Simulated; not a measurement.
Pb4+, configuration [Kr] 4d10 4f14 5s1 5p6 5d10 5f1 (not the ground configuration).

Method: Dirac Kohn-Sham, BLYP, spin-unpolarised, spherical densities, point nucleus; open shells fill j = l - 1/2 first; computed with a radial shooting solver on a logarithmic mesh with Libxc functionals.

Energy parts (hartree):
total: -20919.8939
kinetic: 24360.0167
electron-nucleus: -52809.2488
Hartree: 7918.7936
exchange-correlation: -389.4555

Orbitals (lengths in bohr, moments of r in powers of bohr; <r^-3> diverges for s and p1/2; r(90%) holds 90 % of the orbital's charge):
orbital  occ.  eigenvalue (hartree)      <r>   <1/r>  r(90%)  <r^-3>
1s1/2       2             -3235.612  0.01604   101.5  0.0294       -
2s1/2       2             -579.8422  0.06689   25.08   0.105       -
2p1/2       2             -556.8714  0.05487   25.01  0.0918       -
2p3/2       4             -476.3637  0.06379   19.97   0.104   23400
3s1/2       2             -140.6631   0.1739   9.194   0.256       -
3p1/2       2             -130.3098   0.1644   9.101   0.248       -
3p3/2       4             -112.3470   0.1807   7.781   0.270    5524
3d3/2       4             -95.35226   0.1570   7.681   0.244   969.6
3d5/2       6             -91.53044   0.1619   7.387   0.251   791.4
4s1/2       2             -33.35546   0.3840   3.905   0.551       -
4p1/2       2             -28.87675   0.3852   3.794   0.559       -
4p3/2       4             -24.47650   0.4197   3.337   0.608    1359
4d3/2       4             -17.18746   0.4243   3.141   0.632   216.6
4d5/2       6             -16.36593   0.4353   3.038   0.648   172.7
5s1/2       1              -7.15489   0.8475   1.635    1.21       -
4f5/2       6              -6.92602   0.4494   2.701   0.713   38.03
4f7/2       8              -6.74032   0.4556   2.662   0.722   36.03
5p1/2       2              -5.61018   0.9022   1.516    1.30       -
5p3/2       4              -4.75978   0.9886   1.351    1.42   259.8
5d3/2       4              -2.58483    1.202   1.091    1.78   29.21
5d5/2       6              -2.47637    1.238   1.055    1.84   22.88
6s1/2       0              -1.90575    1.971  0.6584    2.80       -
6p1/2       0              -1.51569    2.225  0.5777    3.17       -
6p3/2       0              -1.38450    2.412  0.5280    3.43   40.78
5f5/2       1              -0.77547    2.669  0.4693    4.14  0.8436
5f7/2       0              -0.77174    2.693  0.4641    4.17  0.7984

The highest occupied level is 5f5/2 at -21.102 eV. The configuration is held as typed, so some empty levels lie below it. The density falls to 0.001 e/bohr^3 at r = 3.77 bohr.

The calculation behind this took 0.1 s of wall time on one thread (processor not recorded).
